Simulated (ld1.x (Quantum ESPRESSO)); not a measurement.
**gallium (Ga): excitation energies, all-electron against ultrasoft**

```json
{
  "Element": "gallium (Ga)",
  "Generator": "ld1.x (Quantum ESPRESSO) 7.5",
  "Type": "ultrasoft",
  "Functional": "PBE",
  "Relativity": "scalar-relativistic",
  "Frozen core": "[Ne]",
  "Valence charge": "21",
  "Reference configuration": "3s2 3p6 3d10 4s2 4p0 (charge +1)",
  "Partial waves": "3s (bound): rcut 0.85, rcutus 1.20 bohr; 4s (bound): rcut 0.85, rcutus 1.20 bohr; 3p (bound): rcut 1.05, rcutus 1.10 bohr; 4p (bound, empty): rcut 1.05, rcutus 1.10 bohr; 3d (bound): rcut 0.75, rcutus 1.05 bohr; 3d channel at -1.25 Ry: rcut 0.75, rcutus 1.05 bohr",
  "Local potential": "all-electron potential smoothed inside 1.05 bohr (lloc = -2)",
  "Core correction": "none",
  "Augmentation charge": "built from norm-conserving waves at rcut, not smoothed further"
}
```

Energies are relative to the spin-unpolarised reference configuration 3s2 3p6 3d10 4s2 4p0; without spin polarisation the order of configurations can differ from experiment.

```tsv
valence configuration	charge	ΔE all-electron (eV)	error AE − PS (meV)
3s2 3p6 3d10 4s2 4p1	0	-5.688	-853
3s2 3p6 3d10 4s1 4p0	+2	21.128	+2351
3s2 3p6 3d10 4s0 4p0	+3	52.400	+6032
3s2 3p6 3d10 4s1 4p2	0	0.850	-402
3s2 3p6 3d9 4s2 4p2	0	14.627	-5481
3s2 3p6 3d10 4s2 4p1.3	-0.3	-6.222	-922
3s2 3p6 3d9 4s0 4p0	+4	116.277	+6027
```

These tests converged, but a pseudo level misses the all-electron one widely, so the file describes the atom poorly there or has found another state: 3s2 3p6 3d10 4s2 4p1: 3d by 3.5 eV; 3s2 3p6 3d10 4s1 4p0: 4s by 3.0 eV; 3s2 3p6 3d10 4s0 4p0: empty 4s by 4.4 eV; 3s2 3p6 3d10 4s1 4p2: 3d by 3.4 eV; 3s2 3p6 3d9 4s2 4p2: 3d by 5.1 eV (a node warning on the way); 3s2 3p6 3d10 4s2 4p1.3: 3d by 3.7 eV; 3s2 3p6 3d9 4s0 4p0: empty 4s by 6.1 eV. ld1.x printed “convergence not achieved” for 2 of the counted tests; their residual had stalled under 1e-8, short of the target of 1e-14.

A Bessel basis up to 400 Ry misses an occupied level by 2.74 Ry, so cutoffs and ghosts were not judged. The potential misses its own reference levels by up to 2.6 eV, so it is not fit for use.

Time and hardware: the calculation behind this took 4.4 s of wall time on one thread (processor not recorded).
